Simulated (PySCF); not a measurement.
**Db(87+) (dubnium, charge +87): Hartree-Fock from Schrödinger to Dirac-Coulomb-Breit**

Occupied: 1s1/2, 2s1/2, 2p1/2, 2p3/2, 3s1/2, 3p1/2, 3p3/2. Hartree-Fock calculated with PySCF 2.14 in an even-tempered Gaussian basis (16 s from 17 bohr⁻², ratio 2.7; 14 p from 21 bohr⁻², ratio 2.7), Gaussian nucleus throughout. NR is non-relativistic, sf-X2C the spin-free one-electron X2C Hamiltonian, X2C adds the bare one-electron spin-orbit term, X2C-SNSO screens it by Boettger's factors, DC is four-component Dirac-Coulomb, and the Gaunt and Breit terms are added at first order (total energies over the DC spinors, levels after relaxing the spinors in that mean field). QED terms are absent. Levels marked empty are virtual spinors of this ion; the basis has s and p functions only, so 3d, which can lie below the n = 4 levels, is absent.

```
Hamiltonian  E (hartree)  E − E(DC) (hartree)  CPU seconds
         NR  -25110.9049            4333.9338         0.36
     sf-X2C  -29205.5025             239.3362         0.26
        X2C  -29426.7331              18.1056         0.33
   X2C-SNSO  -29416.6041              28.2346         0.25
         DC  -29444.8387               0.0000           18
   DC+Gaunt  -29388.3093              56.5294           29
   DC+Breit  -29393.4225              51.4162           86
```

```
   level (eV)         NR     sf-X2C        X2C   X2C-SNSO         DC   DC+Gaunt   DC+Breit
        1s1/2  -141057.8  -170350.8  -170163.5  -170172.1  -170507.9  -169662.1  -169720.9
        2s1/2   -31677.4   -40335.0   -40279.0   -40281.5   -40344.0   -40233.4   -40243.6
        2p1/2   -31064.4   -33504.3   -39508.3   -39338.5   -39405.3   -39228.4   -39241.8
        2p3/2   -31064.4   -33504.3   -31645.9   -31678.2   -31714.7   -31616.8   -31630.9
        3s1/2   -13101.8   -15770.7   -15754.3   -15755.0   -15770.7   -15742.4   -15745.9
        3p1/2   -12837.5   -13818.2   -15419.0   -15375.2   -15393.3   -15349.1   -15353.6
        3p3/2   -12837.5   -13818.2   -13300.2   -13309.3   -13318.2   -13292.6   -13297.2
4s1/2 (empty)    -6966.5    -8010.5    -8006.2    -8006.4    -8011.9    -8000.9    -8002.5
4p1/2 (empty)    -6857.8    -7290.8    -7894.5    -7878.0    -7885.0    -7868.1    -7870.1
4p3/2 (empty)    -6857.8    -7290.8    -7095.9    -7099.3    -7102.3    -7092.7    -7094.7
```

```
interval (eV)    X2C  X2C-SNSO     DC  DC+Gaunt  DC+Breit
2p3/2 − 2p1/2   7862      7660   7691      7612      7611
3p3/2 − 3p1/2   2119      2066   2075      2057      2056
4p3/2 − 4p1/2  798.6     778.7  782.6     775.4     775.4
```

Weight of the small component: 1s1/2 0.175, 2s1/2 0.0430, 2p1/2 0.0432, 2p3/2 0.0345, 3s1/2 0.0165, 3p1/2 0.0164, 3p3/2 0.0140, 4s1/2 0.00806, 4p1/2 0.00811, 4p3/2 0.00691.

Koopmans' value for the highest occupied level at DC+Breit: 13297.2 eV, against an ionisation energy of 13300 ± 250 eV (theoretical estimate listed by NIST; NIST Atomic Spectra Database, ionization energies); the former lacks relaxation, correlation, QED and recoil.

The whole ladder took 140 s of wall time on 1 thread of Intel(R) Xeon(R) Platinum 8259CL CPU @ 2.50GHz (shared host), launched as `OMP_NUM_THREADS=1 python relrun2.py TASK.json OUT` (a driver that calls PySCF for each Hamiltonian).
